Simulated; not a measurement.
The numbers below are computed, except where a source is named.
Cn I, 112 electrons, occupied as [Rn] 5f13 6d10 7s2 7p1 (a chosen configuration; the ground configuration is not known). Code: a radial shooting solver on a logarithmic mesh with Libxc functionals. Model: Dirac Kohn-Sham, BLYP, spin-unpolarised, spherical densities, finite nucleus; open shells are shared between the two j in proportion to 2j + 1; Fermi nuclear charge, rms radius 6.07 fm (estimated from 0.836 A^(1/3) + 0.57 fm).

Radial electron density D(r) = 4 pi r^2 rho(r):

```
   r/bohr * D(r) (the largest magnitude, 226, reaches the edge; | marks zero)
0.0007346 |            *
 0.001028 |                  *
 0.001438 |                        *
 0.001997 |                                *
 0.002794 |                                        *
 0.003879 |                                              *
 0.005428 |                                                 *
 0.007535 |                                               *
  0.01054 |                                          *
  0.01475 |                                         *
  0.02048 |                                               *
  0.02866 |                                                      *
  0.03979 |                                                  *
  0.05568 |                                             *
  0.07791 |                                                     *
   0.1082 |                                                   *
   0.1513 |                                      *
   0.2101 |                                           *
    0.294 |                            *
   0.4114 |                 *
   0.5711 |                *
   0.7991 |        *
    1.109 |    *
    1.552 |  *
    2.155 |*
    3.016 *
     4.22 *
    5.858 *
    8.197 *
    11.38 *
    15.92 *
```

D(r) has 5 maxima, at r = 0.00556, 0.0308, 0.0893, 0.212, 0.479 bohr, and minima at 0.0134, 0.0539, 0.154, 0.415 bohr, inside which lie 2.25, 10.52, 30.33, 63.64 electrons.

The calculation behind this took 0.17 s of wall time on one thread (processor not recorded).
